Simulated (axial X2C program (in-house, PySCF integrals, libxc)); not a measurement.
## Spin–orbit effects down a group: molecules with Ge (ions), MP2

Computed with an in-house all-electron X2C program for linear molecules (integrals from PySCF), spin-free (one-electron X2C) or two-component (2c: spin–orbit coupling with atomic mean-field Coulomb and Gaunt terms, which also bring small scalar terms), in Dyall basis sets with cores contracted in-house; open shells are unrestricted.

Basis sets: At dyall-cv3z, Br dyall-cv3z, Cl dyall-av3z, F dyall-av3z, Ge dyall-cv3z, I dyall-cv3z. Frozen shells (counts by l): GeF⁺ Ge 3s2p1d, F 1s, 10 electrons correlated; GeCl⁺ Ge 3s2p1d, Cl 2s1p, 10 electrons correlated; GeBr⁺ Br 3s2p1d, Ge 3s2p1d, 10 electrons correlated; GeI⁺ I 4s3p2d, Ge 3s2p1d, 10 electrons correlated; GeAt⁺ At 5s4p3d1f, Ge 3s2p1d, 10 electrons correlated. Where the outer core of a metal is frozen, bonds come out longer and ionisation energies lower.

```json
{"molecule": "GeF⁺", "spin-free state": "M_S = 0, Λ = 0", "Re (Å)": "1.678", "ωe (cm⁻¹)": "804.7", "De (eV)": "6.03", "2c state": "Ω = 0", "Re 2c (Å)": "1.679", "ωe 2c (cm⁻¹)": "804.3", "De 2c (eV)": "5.90"}
{"molecule": "GeCl⁺", "spin-free state": "M_S = 0, Λ = 0", "Re (Å)": "2.065", "ωe (cm⁻¹)": "508.5", "De (eV)": "4.63", "2c state": "Ω = 0", "Re 2c (Å)": "2.066", "ωe 2c (cm⁻¹)": "508.2", "De 2c (eV)": "4.47"}
{"molecule": "GeBr⁺", "spin-free state": "?", "Re (Å)": "?", "ωe (cm⁻¹)": "?", "De (eV)": "?", "2c state": "?", "Re 2c (Å)": "?", "ωe 2c (cm⁻¹)": "?", "De 2c (eV)": "?"}
{"molecule": "GeI⁺", "spin-free state": "M_S = 0, Λ = 0", "Re (Å)": "2.404", "ωe (cm⁻¹)": "310.6", "De (eV)": "3.77", "2c state": "Ω = 0", "Re 2c (Å)": "2.408", "ωe 2c (cm⁻¹)": "308.0", "De 2c (eV)": "n/a"}
{"molecule": "GeAt⁺", "spin-free state": "M_S = 0, Λ = 0", "Re (Å)": "2.485", "ωe (cm⁻¹)": "277.1", "De (eV)": "3.62", "2c state": "Ω = 0", "Re 2c (Å)": "2.511", "ωe 2c (cm⁻¹)": "261.6", "De 2c (eV)": "n/a"}
```

Estimate the 2c Re and ωe of GeBr⁺ as the mean of its neighbours in the table.

Re ≈ 2.237 Å, ωe ≈ 408.1 cm⁻¹. The MP2 runs give the row below, so the estimate misses by 0.034 Å and 32.6 cm⁻¹.

```tsv
molecule	spin-free state	Re (Å)	ωe (cm⁻¹)	De (eV)	2c state	Re 2c (Å)	ωe 2c (cm⁻¹)	De 2c (eV)
GeBr⁺	M_S = 0, Λ = 0	2.201	376.3	4.19	Ω = 0	2.203	375.5	3.94
```

Fragments in 2c: Ge+ + F, Ge+ + Cl, Br + Ge+, I + Ge+, At + Ge+. Each entry is the lowest single determinant of a limited PBE0 search at one distance. De goes to single-determinant-based atoms at the same level (for ions the charge split of lowest energy) and is withheld (n/a) where an atom does not fit its ground term or J level. Main or longest-lived isotopes.

Run times: 10 timed runs behind this (inputs of 2 atoms) took 2 to 11 s of wall time each (median 3.6 s), on one thread of Arm Neoverse V1 or Intel Xeon at 2.3 GHz (where recorded). Some hosts were shared with other jobs, which can slow a run.
